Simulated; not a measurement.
Values are calculated unless marked as measured or tabulated.
Species: Al2+. Configuration: [He] 2s2 2p5 3s1 3d1 (not the ground configuration). Code: a radial shooting solver on a logarithmic mesh with Libxc functionals. Model: scalar-relativistic Kohn-Sham, PBE, spin-polarised, spherical densities, finite nucleus; open shells are filled with parallel spins first; Fermi nuclear charge, rms radius 3.061 fm.

Normalised radial functions P(r) = r R(r), r in bohr:

r,1s down,2p down
0.005566,0.4763,0.0022
0.006326,0.5357,0.0029
0.007132,0.5974,0.0036
0.008106,0.6700,0.0046
0.00914,0.7450,0.0058
0.01039,0.8326,0.0075
0.01171,0.9222,0.0094
0.01331,1.0260,0.0120
0.01501,1.1310,0.0150
0.01706,1.2510,0.0191
0.01923,1.3705,0.0239
0.02186,1.5046,0.0303
0.02465,1.6355,0.0379
0.02801,1.7786,0.0478
0.03158,1.9139,0.0594
0.0359,2.0563,0.0745
0.04047,2.1846,0.0920
0.046,2.3112,0.1147
0.05186,2.4156,0.1405
0.05895,2.5060,0.1736
0.06646,2.5655,0.2107
0.07554,2.5960,0.2574
0.08517,2.5886,0.3087
0.0968,2.5378,0.3719
0.1091,2.4476,0.4394
0.124,2.3053,0.5202
0.1399,2.1313,0.6036
0.159,1.9082,0.6996
0.1792,1.6722,0.7940
0.2037,1.4041,0.8966
0.2297,1.1502,0.9909
0.261,0.8909,1.0848
0.2943,0.6705,1.1614
0.3345,0.4692,1.2247
0.3771,0.3172,1.2614
0.4286,0.1952,1.2711
0.4833,0.1152,1.2496
0.5493,0.0602,1.1928
0.6193,0.0300,1.1094
0.7039,0.0127,0.9929
0.7936,0.0051,0.8643
0.902,0.0017,0.7157
1.017,0.0005,0.5751
1.156,0.0001,0.4335
1.303,0.0000,0.3160
1.481,0.0000,0.2123
1.67,0.0000,0.1371
1.898,0.0000,0.0793
2.14,0.0000,0.0436
2.432,0.0000,0.0208
2.743,0.0000,0.0093
3.117,0.0000,0.0034
3.514,0.0000,0.0012
3.994,0.0000,0.0003
4.504,0.0000,0.0001
5.119,0.0000,0.0000
5.771,0.0000,0.0000
6.559,0.0000,0.0000
7.396,0.0000,0.0000
8.405,0.0000,0.0000
9.477,0.0000,0.0000

1s down: eigenvalue -1561.7 eV, 0 radial nodes, <r> = 0.120 bohr, 90 % of the charge inside 0.215 bohr. 2p down: eigenvalue -109.60 eV, 0 radial nodes, <r> = 0.572 bohr, 90 % of the charge inside 0.957 bohr.

Time and hardware: the run behind this took 0.11 s of wall time on one thread (processor not recorded).
